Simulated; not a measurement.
Input for the program:
Input:
```yaml
crystal:
  periodic: [false, false, false]
  atoms:
    - {symbol: Si, position_ang: [0.00085030, 0.00527408, 0.92381323]}
    - {symbol: Cl, position_ang: [1.01602194, 1.21319412, -0.38826774]}
    - {symbol: Cl, position_ang: [-1.01672219, -1.21753748, -0.37251962]}
basis:
  gaussian:
    orbitals: def2-SV_P_.json
hamiltonian:
  xc: {name: B97M-V}
```
The basis file holds def2-SV(P) in the JSON format of the Basis Set Exchange.

Question: Predict the total energy from B97M-V/def2-SV(P) run with an electronic-structure code.

Answer: -1209.262262 Ha

Question: Estimate the number of basis functions that B97M-V/def2-SV(P) returns for this input.

Answer: 54
